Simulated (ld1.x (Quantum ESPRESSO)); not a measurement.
Configuration tests for At (TM)

ld1.x (Quantum ESPRESSO) 7.5 input, shortened:

```
&input
   title='At', zed=85., rel=1, dft='PBE', iswitch=3,
   config='[Xe] 4f14 5d10 6s2 6p4'
 /
 &inputp
   pseudotype=2, tm=.true., lloc=-1, rcloc=1.55,
   nlcc=.false.
 /
3
6S  1  0   2.00   0.00  1.50  1.50  0.0
6P  2  1   4.00   0.00  1.65  1.65  0.0
5D  3  2  10.00   0.00  1.90  1.90  0.0
 &test
   configts(1)='5d10 6s2 6p4'
 /
```

Energies are relative to the spin-unpolarised reference configuration 5d10 6s2 6p4; without spin polarisation the order of configurations can differ from experiment.

```tsv
valence configuration	charge	ΔE all-electron (eV)	error AE − PS (meV)
5d10 6s2 6p5	0	-10.484	-24
5d10 6s2 6p3	+2	18.702	-32
5d10 6s2 6p2	+3	46.329	-88
5d10 6s1 6p5	+1	13.539	-24
5d10 6s2 6p4.5	+0.5	-6.218	-4.2
5d9 6s2 6p6	0	24.262	-454
```

Question: What are ΔE and the potential's error for 5d10 6s2 6p1?

Answer: ΔE = 83.444 eV all-electron; the error (AE − PS) is -106 meV.

Note: ghost states, extra bound levels that the all-electron valence spectrum of the same l lacks: s at -114.5 eV, p at -26.0 eV. A true bound ghost makes a file unfit for plane-wave use.

The calculation behind this took 1.5 s of wall time on one thread (processor not recorded).
